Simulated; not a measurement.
`S[SiH2][SeH]` + `C[O][In]([F])[SH]` → `CO[SiH2][SeH]` + `[F][In]([SH])[SH]`  (redistribution)

Program: an electronic-structure code. Geometries: PBE0-D4/def2-TZVP. ΔE: electronic, gas phase. CBS: MP2 limit from def2 TZ/QZ plus the TZ coupled-cluster correction, frozen cores. Functionals use def2-TZVPP. B3LYP here is the variant with VWN-RPA as its local correlation; programs differ in this. def2 core potentials past Kr. For In, Se outer-core shells are correlated without core-valence functions, which leaves a few kJ/mol of doubt a bond. Scalar relativity is left out up to krypton. Each species was taken in one conformer, which may not be the lowest.

```json
{"level": "revPBE-D4", "ΔE (kcal/mol)": "-22.0", "difference from CCSD(T)/CBS": "2.6"}
{"level": "r2SCAN-D4", "ΔE (kcal/mol)": "-24.9", "difference from CCSD(T)/CBS": "-0.3"}
{"level": "B97M-V", "ΔE (kcal/mol)": "-25.2", "difference from CCSD(T)/CBS": "-0.6"}
{"level": "PBE0-D4", "ΔE (kcal/mol)": "-24.9", "difference from CCSD(T)/CBS": "-0.3"}
{"level": "B3LYP-D4", "ΔE (kcal/mol)": "-25.6", "difference from CCSD(T)/CBS": "-1.0"}
{"level": "r2SCAN0-D4", "ΔE (kcal/mol)": "-26.5", "difference from CCSD(T)/CBS": "-1.9"}
{"level": "BHLYP-D4", "ΔE (kcal/mol)": "-27.8", "difference from CCSD(T)/CBS": "-3.2"}
{"level": "ωB97X-V", "ΔE (kcal/mol)": "-24.9", "difference from CCSD(T)/CBS": "-0.3"}
{"level": "ωB97M-V", "ΔE (kcal/mol)": "-25.9", "difference from CCSD(T)/CBS": "-1.3"}
{"level": "PBE", "ΔE (kcal/mol)": "-22.8", "difference from CCSD(T)/CBS": "1.8"}
{"level": "revPBE", "ΔE (kcal/mol)": "-22.2", "difference from CCSD(T)/CBS": "2.4"}
{"level": "MP2/def2-SVP", "ΔE (kcal/mol)": "-23.5", "difference from CCSD(T)/CBS": "1.1"}
{"level": "HF/def2-TZVPP", "ΔE (kcal/mol)": "-29.9", "difference from CCSD(T)/CBS": "-5.3"}
{"level": "MP2/def2-TZVPP", "ΔE (kcal/mol)": "-25.6", "difference from CCSD(T)/CBS": "-1.0"}
{"level": "CCSD(T)/def2-TZVPP", "ΔE (kcal/mol)": "-25.4", "difference from CCSD(T)/CBS": "-0.8"}
{"level": "SCS-MP2/def2-QZVPP", "ΔE (kcal/mol)": "-25.2", "difference from CCSD(T)/CBS": "-0.6"}
{"level": "CCSD(T)/CBS", "ΔE (kcal/mol)": "-24.6", "difference from CCSD(T)/CBS": "0"}
```

Largest T1 diagnostic among the species: 0.016.

From r2SCAN to r2SCAN0 (25 % exact exchange), in def2-TZVPP and without D4, ΔE moves by −1.7 kcal/mol. In def2-TZVPP, CCSD(T) changes the Hartree–Fock value by +4.5 kcal/mol (the triples alone add +0.8 kcal/mol) and MP2 changes it by +4.3 kcal/mol.

CCSD(T)/CBS has its own doubt, a few kJ/mol and more with outer-core shells, so smaller differences from it don't rank the levels.

Wall times of runs on species here (6 to 10 atoms): revPBE-D4/def2-TZVPP single point (4 runs), 1.2 to 2.4 s each; BHLYP-D4/def2-TZVPP single point (4 runs), 2.2 to 3.8 s each; r2SCAN0-D4/def2-TZVPP single point (4 runs), 3.8 to 6.5 s each; wB97X-V/def2-TZVPP single point (4 runs), 5.5 to 10 s each; MP2/def2-QZVPP single point (4 runs), 7.5 to 20 s each; PBE0-D4/def2-TZVP vibrational analysis (4 runs), 57 s to 2.2 min each. They ran on 2 to 4 threads of various Arm Neoverse and Intel Xeon processors. The hosts were shared, so the times are rough. The program was a development build.
